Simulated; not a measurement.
Results of a calculation; reference values are marked as such.
A nucleus of charge 94.9 with 93 electrons, configuration [Rn] 5f7.

Code: a radial shooting solver on a logarithmic mesh with Libxc functionals. Model: scalar-relativistic Kohn-Sham, LDA (Slater exchange, Perdew-Wang correlation), spin-polarised, spherical densities, finite nucleus; open shells are filled with parallel spins first (spin-orbit coupling, left out, can overturn this in heavy ions); Fermi nuclear charge, rms radius 5.9048 fm.

Energy parts (eV):
part                       energy
total                  -823647.28
kinetic                 979899.54
electron-nucleus      -2094794.42
Hartree                 304432.93
exchange-correlation    -13185.33

Orbitals (lengths in bohr, moments of r in powers of bohr; <r^-3> diverges for s and p1/2; r(90%) holds 90 % of the orbital's charge):
1s down: occ. 1; eigenvalue (eV) -124994.7; r(90%) 0.0242; <r^2> 0.0002400; <1/r> 129.6
1s up: occ. 1; eigenvalue (eV) -124994.7; r(90%) 0.0242; <r^2> 0.0002400; <1/r> 129.6
2s up: occ. 1; eigenvalue (eV) -23664.46; r(90%) 0.0856; <r^2> 0.003569; <1/r> 30.58
2s down: occ. 1; eigenvalue (eV) -23664.43; r(90%) 0.0856; <r^2> 0.003569; <1/r> 30.58
2p up: occ. 3; eigenvalue (eV) -19466.02; r(90%) 0.0841; <r^2> 0.003241; <r^-3> 54210; <1/r> 25.13
2p down: occ. 3; eigenvalue (eV) -19465.98; r(90%) 0.0841; <r^2> 0.003241; <r^-3> 54210; <1/r> 25.13
3s up: occ. 1; eigenvalue (eV) -6042.776; r(90%) 0.208; <r^2> 0.02286; <1/r> 11.24
3s down: occ. 1; eigenvalue (eV) -6042.082; r(90%) 0.208; <r^2> 0.02286; <1/r> 11.25
3p up: occ. 3; eigenvalue (eV) -4885.537; r(90%) 0.219; <r^2> 0.02479; <r^-3> 13310; <1/r> 9.720
3p down: occ. 3; eigenvalue (eV) -4884.817; r(90%) 0.219; <r^2> 0.02479; <r^-3> 13310; <1/r> 9.721
3d up: occ. 5; eigenvalue (eV) -3923.937; r(90%) 0.206; <r^2> 0.02069; <r^-3> 1438; <1/r> 8.987
3d down: occ. 5; eigenvalue (eV) -3923.355; r(90%) 0.206; <r^2> 0.02069; <r^-3> 1438; <1/r> 8.987
4s up: occ. 1; eigenvalue (eV) -1574.384; r(90%) 0.436; <r^2> 0.1048; <1/r> 4.921
4s down: occ. 1; eigenvalue (eV) -1573.866; r(90%) 0.436; <r^2> 0.1048; <1/r> 4.920
4p up: occ. 3; eigenvalue (eV) -1196.540; r(90%) 0.476; <r^2> 0.1233; <r^-3> 3559; <1/r> 4.295
4p down: occ. 3; eigenvalue (eV) -1196.061; r(90%) 0.476; <r^2> 0.1233; <r^-3> 3559; <1/r> 4.295
4d up: occ. 5; eigenvalue (eV) -831.5113; r(90%) 0.504; <r^2> 0.1340; <r^-3> 352.7; <1/r> 3.880
4d down: occ. 5; eigenvalue (eV) -830.9855; r(90%) 0.504; <r^2> 0.1339; <r^-3> 352.7; <1/r> 3.880
4f up: occ. 7; eigenvalue (eV) -450.4668; r(90%) 0.516; <r^2> 0.1307; <r^-3> 79.90; <1/r> 3.541
4f down: occ. 7; eigenvalue (eV) -449.7297; r(90%) 0.516; <r^2> 0.1305; <r^-3> 79.92; <1/r> 3.542
5s up: occ. 1; eigenvalue (eV) -363.5722; r(90%) 0.886; <r^2> 0.4407; <1/r> 2.245
5s down: occ. 1; eigenvalue (eV) -361.2357; r(90%) 0.883; <r^2> 0.4388; <1/r> 2.252
5p up: occ. 3; eigenvalue (eV) -244.7168; r(90%) 1.01; <r^2> 0.5640; <r^-3> 874.5; <1/r> 1.927
5p down: occ. 3; eigenvalue (eV) -241.7669; r(90%) 1.01; <r^2> 0.5608; <r^-3> 882.3; <1/r> 1.934
5d up: occ. 5; eigenvalue (eV) -123.9501; r(90%) 1.20; <r^2> 0.7787; <r^-3> 71.14; <1/r> 1.604
5d down: occ. 5; eigenvalue (eV) -120.4310; r(90%) 1.20; <r^2> 0.7745; <r^-3> 71.94; <1/r> 1.610
6s up: occ. 1; eigenvalue (eV) -64.4269; r(90%) 1.97; <r^2> 2.147; <1/r> 0.9534
6s down: occ. 1; eigenvalue (eV) -60.9459; r(90%) 2.00; <r^2> 2.190; <1/r> 0.9432
6p up: occ. 3; eigenvalue (eV) -36.4445; r(90%) 2.50; <r^2> 3.359; <r^-3> 136.0; <1/r> 0.7473
6p down: occ. 3; eigenvalue (eV) -33.7884; r(90%) 2.56; <r^2> 3.505; <r^-3> 127.8; <1/r> 0.7302
5f up: occ. 7; eigenvalue (eV) -16.1305; r(90%) 2.15; <r^2> 2.162; <r^-3> 7.238; <1/r> 1.019
5f down: occ. 0; eigenvalue (eV) -12.7019; r(90%) 2.33; <r^2> 2.469; <r^-3> 6.877; <1/r> 0.9878

The highest occupied level is 5f up at -16.130 eV. The spin density at the nucleus is -22.23 e/bohr^3 (1s 0.03, 2s -3.39, 3s -15.16, 4s 11.24, 5s -65.09, 6s 50.14). Summed over all electrons, <r^2> = 56.63 bohr^2, which gives a Langevin (diamagnetic) susceptibility term of -44.8 x 10^-6 cm^3/mol.

Time and hardware: the run behind this needed 0.33 s on one thread (processor not recorded).
